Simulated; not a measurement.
Program: an electronic-structure code.

Input:

```yaml
crystal:
  periodic: [false, false, false]
  atoms:
    - { symbol: B, position_ang: [0.0, 0.0, 0.0] }
    - { symbol: H, position_ang: [0.0, 0.0, 1.54] }
    - { symbol: F, position_ang: [1.1431, 0.0, -0.66] }
    - { symbol: O, position_ang: [-1.2211, 0.0, -0.705] }
    - { symbol: H, position_ang: [-1.7308, -0.8467, -0.4965] }
    - { symbol: O, position_ang: [0.0766, 1.621, 0.5392] }
    - { symbol: H, position_ang: [0.4753, 1.6492, 1.4668] }
    - { symbol: H, position_ang: [0.0407, 0.8604, 1.537] }
basis:
  gaussian: { orbitals: def2-SVP }
hamiltonian:
  xc: pbe
  dispersion: d4
neb:
  order_check: false
  images: 5
  f_tol: 0.03
  max_iterations: 60
  final_atoms:
    - { symbol: B, position_ang: [0.0, 0.0, 0.0] }
    - { symbol: H, position_ang: [0.0, 0.0, 1.54] }
    - { symbol: F, position_ang: [1.1431, 0.0, -0.66] }
    - { symbol: O, position_ang: [-1.2211, 0.0, -0.705] }
    - { symbol: H, position_ang: [-1.7308, -0.8467, -0.4965] }
    - { symbol: O, position_ang: [0.0766, 1.621, 0.5392] }
    - { symbol: H, position_ang: [0.4753, 1.6492, 1.4668] }
    - { symbol: H, position_ang: [0.0407, 0.8604, 1.537] }
  initial_path:
    images:
      - { positions_ang: [[0.0, 0.0, 0.0], [0.0, 0.0, 1.54], [1.1431, 0.0, -0.66], [-1.2211, 0.0, -0.705], [-1.7308, -0.8467, -0.4965], [0.0766, 1.621, 0.5392], [0.4753, 1.6492, 1.4668], [0.0407, 0.8604, 1.537]] }
      - { positions_ang: [[0.0, 0.0, 0.0], [0.0, 0.0, 1.54], [1.1431, 0.0, -0.66], [-1.2211, 0.0, -0.705], [-1.7308, -0.8467, -0.4965], [0.0766, 1.621, 0.5392], [0.4753, 1.6492, 1.4668], [0.0407, 0.8604, 1.537]] }
      - { positions_ang: [[0.0, 0.0, 0.0], [0.0, 0.0, 1.54], [1.1431, 0.0, -0.66], [-1.2211, 0.0, -0.705], [-1.7308, -0.8467, -0.4965], [0.0766, 1.621, 0.5392], [0.4753, 1.6492, 1.4668], [0.0407, 0.8604, 1.537]] }
      - { positions_ang: [[0.0, 0.0, 0.0], [0.0, 0.0, 1.54], [1.1431, 0.0, -0.66], [-1.2211, 0.0, -0.705], [-1.7308, -0.8467, -0.4965], [0.0766, 1.621, 0.5392], [0.4753, 1.6492, 1.4668], [0.0407, 0.8604, 1.537]] }
      - { positions_ang: [[0.0, 0.0, 0.0], [0.0, 0.0, 1.54], [1.1431, 0.0, -0.66], [-1.2211, 0.0, -0.705], [-1.7308, -0.8467, -0.4965], [0.0766, 1.621, 0.5392], [0.4753, 1.6492, 1.4668], [0.0407, 0.8604, 1.537]] }
      - { positions_ang: [[0.0, 0.0, 0.0], [0.0, 0.0, 1.54], [1.1431, 0.0, -0.66], [-1.2211, 0.0, -0.705], [-1.7308, -0.8467, -0.4965], [0.0766, 1.621, 0.5392], [0.4753, 1.6492, 1.4668], [0.0407, 0.8604, 1.537]] }
      - { positions_ang: [[0.0, 0.0, 0.0], [0.0, 0.0, 1.54], [1.1431, 0.0, -0.66], [-1.2211, 0.0, -0.705], [-1.7308, -0.8467, -0.4965], [0.0766, 1.621, 0.5392], [0.4753, 1.6492, 1.4668], [0.0407, 0.8604, 1.537]] }
```

Launched with:

```bash
$ dft run input.yaml --threads 1 --pin off --max-ram 2048MiB --backend cpu --events-out ev --progress --plain --runs-dir out
```

Question: What happens?

Answer: The input was rejected before any iteration.

```
Error: invalid value for `neb.final_atoms`: is identical to crystal.atoms — the two endpoints must differ for a path to exist
```
